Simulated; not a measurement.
Pa3+, 88 electrons, occupied as [Rn] 5f1.5 7p0.5 (fractional occupations, a model configuration). All-electron calculation, scalar-relativistic Kohn-Sham, r2SCAN, spin-polarised, spherical densities, finite nucleus; open shells are filled with parallel spins first (spin-orbit coupling, left out, can overturn this in heavy ions); meta-GGA in the generalised Kohn-Sham scheme; Fermi nuclear charge, rms radius 5.6995 fm. Program: a radial shooting solver on a logarithmic mesh with Libxc functionals.

Normalised radial functions P(r) = r R(r), r in bohr:

```
   r/bohr * 6s down, o 6p down, + 5f down (the largest magnitude, 0.988, reaches the edge; | marks zero, & curves that meet)
 0.003192                             &  *
 0.003745                             &  *
 0.004395                             +o *
 0.005158                             +o *
 0.006053                             +o *
 0.007047                             +o *
 0.008269                             +o *
 0.009704                             + o*
  0.01139                             + &
  0.01336                             +* o
  0.01568                             &  o
   0.0184                            *+   o
   0.0216                           * +   o
  0.02534                         *   +   o
  0.02974                        *    +   o
   0.0349                        *    +   o
  0.04063                        *    +   o
  0.04768                         *   |+ o
  0.05596                           * |&
  0.06566                            o*+
  0.07706                          o  | +*
  0.09043                        o    |  +  *
   0.1061                       o     |    + *
   0.1245                       o     |     +*
   0.1461                         o   |   *   +
   0.1715                            *o         +
   0.1996                       *     |   o      +
   0.2343                   *         |      o    +
   0.2749                   *         |        o +
   0.3226                       *     |      o +
   0.3786                             | &  +
   0.4443                        o    +         *
   0.5214                  o    +     |              *
   0.6119                o+           |             *
   0.7181           +      o          |      *
   0.8427       +                 &   |
   0.9889     +        *              |    o
    1.151     +*                      |             o
    1.351  *   +                      |                    o
    1.585    *    +                   |                       o
     1.86         *  +                |                      o
    2.183               *+            |                  o
    2.562                    +*       |            o
    3.007                       + *   |       o
    3.528                         + * |   o
     4.14                           + * o
    4.859                            +*o
    5.656                             &
    6.638                             &
     7.79                             &
    9.141                             &
    10.73                             &
    12.59                             &
```

6s down: eigenvalue -71.288 eV, 5 radial nodes at r = 0.0157, 0.0644, 0.165, 0.365, 0.798 bohr, <r> = 1.51 bohr, 90 % of the charge inside 2.13 bohr. 6p down: eigenvalue -46.988 eV, 4 radial nodes at r = 0.0604, 0.172, 0.396, 0.905 bohr, <r> = 1.80 bohr, 90 % of the charge inside 2.57 bohr. 5f down (empty): eigenvalue -26.129 eV, 1 radial node at r = 0.449 bohr, <r> = 1.43 bohr, 90 % of the charge inside 2.27 bohr.

The calculation behind this took 0.39 s of wall time on one thread (processor not recorded).
